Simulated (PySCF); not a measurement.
Compound: C3H12Ge2Si.
Structure used (PBE0-D3(BJ)/def2-SVP), in Å, numbered top down from 1:
```
atom  x, y, z in Å
C1    -1.3755   -0.8859   -1.4183
C2    -1.2446   -0.0610   -0.3727
C3    -2.2809    0.9605   -0.0098
Ge4    0.3646   -0.1160    0.7458
Si5    1.6699    1.8376    0.3367
Ge6    1.6595   -2.1188    0.3273
H7    -2.2628   -0.8486   -2.0628
H8    -0.6174   -1.6296   -1.6832
H9    -3.1389    0.9317   -0.6998
H10   -2.6571    0.7989    1.0141
H11   -1.8610    1.9805   -0.0285
H12   -0.0714   -0.0965    2.2306
H13    2.1706    1.8249   -1.0725
H14    2.8438    1.8922    1.2621
H15    0.8486    3.0728    0.5374
H16    2.8937   -2.1544    1.2481
H17    2.1482   -2.1476   -1.1341
H18    0.8152   -3.3820    0.5813
```

All values: PBE0/pcSseg-1 and PBE0/def2-SVPD (PySCF, non-relativistic), on one gas-phase PBE0-D3(BJ)/def2-SVP geometry that isn't relaxed in the solvent. The solvent is an IEF-PCM continuum (cavity from Bondi-type radii × 1.2). Specific hydrogen bonds and non-electrostatic terms are outside this model. Spin–orbit coupling is left out although an atom past zinc is present.

Gas phase at PBE0/pcSseg-1: HOMO -7.35 eV, LUMO -0.29 eV, dipole 0.82 D.

What does the continuum do to the energy, the frontier levels and the dipole at PBE0/pcSseg-1 in chloroform and tetrahydrofuran?

| solvent | ε | E(solvent) − E(gas) (kcal/mol) | polarisation term (kcal/mol) | distortion of the solute (kcal/mol) | HOMO (eV) | LUMO (eV) | dipole (D) |
| --- | --- | --- | --- | --- | --- | --- | --- |
| chloroform | 4.711 | -0.91 | -0.96 | 0.05 | -7.26 | -0.20 | 0.96 |
| tetrahydrofuran | 7.426 | -1.06 | -1.12 | 0.06 | -7.25 | -0.20 | 0.97 |

Polarisation term: ½ Σ q·V over the induced surface charges. Distortion: the rise of the solute's own energy as its density leaves the gas-phase optimum. From chloroform to tetrahydrofuran the lowering changes by a factor 1.16, Onsager's factor (ε − 1)/(2ε + 1) by 1.14 and ε itself by 1.6.

Give the dipole vector in the frame of the coordinates (D, pointing from negative to positive charge), gas and tetrahydrofuran.

Gas (-0.77, 0.22, -0.16), solvent (-0.90, 0.34, -0.16). Its length changes by +19 % and its direction by 5°.

Which Hirshfeld charges (PBE0/pcSseg-1) respond most in chloroform (means over atoms taken as equivalent)?

```tsv
atoms	environment	gas (e)	solvent (e)	change
C1	terminal =CH2 carbon	-0.107	-0.112	-0.005
H7	vinylic hydrogen	+0.044	+0.046	+0.002
H9/H10/H11	methyl hydrogen	+0.044	+0.046	+0.002
C2	fully substituted alkene carbon	-0.071	-0.072	-0.001
H8	vinylic hydrogen	+0.037	+0.038	+0.001
Si5	SiH3 silicon	+0.202	+0.203	+0.001
C3	allylic carbon	-0.117	-0.118	-0.001
H13/H14/H15	Si–H hydrogen	-0.074	-0.074	0.000
Ge4	germanium bonded to C, Ge, Si and H	+0.177	+0.178	+0.001
H16/H17/H18	Ge–H hydrogen	-0.067	-0.068	-0.001
H12	Ge–H hydrogen	-0.073	-0.074	-0.001
Ge6	germanium bonded to Ge and 3 H	+0.199	+0.198	-0.001
```

Gas phase at PBE0/def2-SVPD: HOMO -7.31 eV, LUMO -0.34 eV, dipole 0.82 D.

What does the continuum do to the energy, the frontier levels and the dipole at PBE0/def2-SVPD in chloroform?

| solvent | ε | E(solvent) − E(gas) (kcal/mol) | polarisation term (kcal/mol) | distortion of the solute (kcal/mol) | HOMO (eV) | LUMO (eV) | dipole (D) |
| --- | --- | --- | --- | --- | --- | --- | --- |
| chloroform | 4.711 | -0.89 | -0.94 | 0.05 | -7.23 | -0.25 | 0.98 |

How does the static polarisability (PBE0/def2-SVPD, frozen core, with the continuum's full static response) change?

| medium | isotropic (au) | principal values (au) | ⟨r²⟩ of the electrons (bohr²) |
| --- | --- | --- | --- |
| gas | 136.9 | 113.6, 143.5, 153.4 | 1874.7 |
| chloroform | 176.6 | 149.8, 181.1, 198.8 | 1874.6 |

The isotropic value in chloroform is 1.29 times the gas-phase one; no cavity-field correction is applied. ⟨r²⟩ is taken about the centre of nuclear charge.

Wall times with 18 atoms in the input: PBE0/pcSseg-1 NMR shielding (3 runs), 34 to 52 s each; TDDFT PBE0/def2-SVPD (2 runs), 50 s to 6.1 min each. They ran on one thread of Arm Neoverse V2. The times give a sense of scale, and aren't a controlled comparison. The hosts were shared with other jobs.
